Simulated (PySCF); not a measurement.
C$_{2}$H$_{8}$GeO$_{3}$Si, singlet, geometry from GFN2-xTB, with bond 11-5 at 1.8 times its length.

The PySCF input:
```python
from pyscf import gto, scf, mcscf
import numpy

mol = gto.M(
    atom='''
Si   -2.03218699   -0.24705398   -0.04561654
O    -2.66925929   -1.67491154    0.40288073
O    -2.75295458    0.20564173   -1.43321717
O    -2.37847999    0.85912184    1.09488593
C    -0.16269570   -0.39760395   -0.27599799
C     0.74128905    0.41492208    0.26367403
Ge    2.66012002    0.25466425    0.01034817
H    -2.90085921   -2.30888042   -0.26861603
H    -2.72461222    1.12107312   -1.69390056
H    -2.33218614    0.60452512    2.01122682
H     0.49141242   -1.85179954   -1.40436210
H     0.39957740    1.23005998    0.89129977
H     3.38122648    0.06174370    1.30894398
H     3.24721029    1.48727209   -0.60579529
H     2.98971344   -0.90352881   -0.87525371
''',
    basis='sto-3g',
    verbose=4,
)

mf = scf.RHF(mol)
mf.kernel()
mc = mcscf.CASSCF(mf, 6, 8)
mc.fix_spin_(ss=0.0)
mc.kernel()
occ = numpy.linalg.eigvalsh(mc.fcisolver.make_rdm1(mc.ci, mc.ncas, mc.nelecas))[::-1]
ss = mc.fcisolver.spin_square(mc.ci, mc.ncas, mc.nelecas)[0]
print('natural occupations', occ.round(4), ' <S^2>', round(ss, 4))
```

Question: Predict the SCF-reference Mulliken (on the basis functions themselves) charges in atom order from CASSCF(8,6)/STO-3G run with PySCF.

Answer: Si1 1.29, O2 -0.53, O3 -0.53, O4 -0.53, C5 -0.20, C6 -0.26, Ge7 0.59, H8 0.19, H9 0.19, H10 0.19, H11 -0.09, H12 0.06, H13 -0.13, H14 -0.13, H15 -0.13

Question: Estimate the SCF-reference HOMO energy that CASSCF(8,6)/STO-3G returns for this input.

Answer: -6.83 eV

Question: Give the total energy at the level CASSCF(8,6)/STO-3G.

Answer: -2638.3131 Eh

Question: What nuclear repulsion energy does CASSCF(8,6)/STO-3G give?

Answer: 589.2663 Eh
